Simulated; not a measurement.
Consider the ligand exchange at the Si–O bond: `NB(N)O[SiH3]` + `C=CCN` → `C=CCN[SiH3]` + `NB(N)O`.

Computed with an electronic-structure code on PBE0-D4/def2-TZVP structures; ΔE is electronic, products minus reactants. CCSD(T)/CBS adds triple-zeta CCSD(T) − MP2 to the extrapolated MP2 energy (def2 sets, frozen cores). DFT in def2-TZVPP. B3LYP here is the variant with VWN-RPA as its local correlation; programs differ in this. HSE06 is defined as in plane-wave codes. Each species was taken in one conformer, which may not be the lowest.

```
             level  ΔE (kJ/mol)
            PBE-D4         36.4
          B3LYP-D4         44.1
          HSE06-D4         38.8
               PBE         37.4
             B3LYP         45.5
           r2SCANh         43.5
RPA@PBE/def2-TZVPP         46.3
CCSD(T)/def2-TZVPP         44.5
```

Q: What does CCSD(T)/CBS give? (An estimate is asked.)

A: The calculation gave: +44.1 kJ/mol. The listed levels differ from it by -7.7, 0.0, -5.3, -6.7, 1.4, -0.6, 2.2, 0.4 kJ/mol.

Largest T1 diagnostic among the species: 0.011.

Leaving LDA and LC-ωPBE aside and taking each functional with its dispersion term where it has one, the values, not all of them listed here, spread over 12.8 kJ/mol, from revPBE-D4 to BHLYP-D4. LDA lies −3.4 kJ/mol from PBE without D4. At CCSD(T), def2-SVP lies −6.8 kJ/mol from the extrapolated value and def2-TZVPP +0.4 kJ/mol.

CCSD(T)/CBS has its own doubt, a few kJ/mol and more with outer-core shells, so smaller differences from it don't rank the levels.

Wall times of runs on species here (9 to 14 atoms): revPBE-D4/def2-TZVPP single point (4 runs), 1.5 to 2.9 s each; PBE0-D4/def2-TZVPP single point (4 runs), 1.9 to 4.2 s each; CCSD(T)/def2-SVP single point (4 runs), 2.7 to 9.5 s each; CCSD(T)/def2-TZVPP single point (4 runs), 61 s to 5.4 min each. They ran on 2 to 4 threads of Arm Neoverse V1 (where recorded). Some hosts were shared, so the times are rough. The program was a development build.
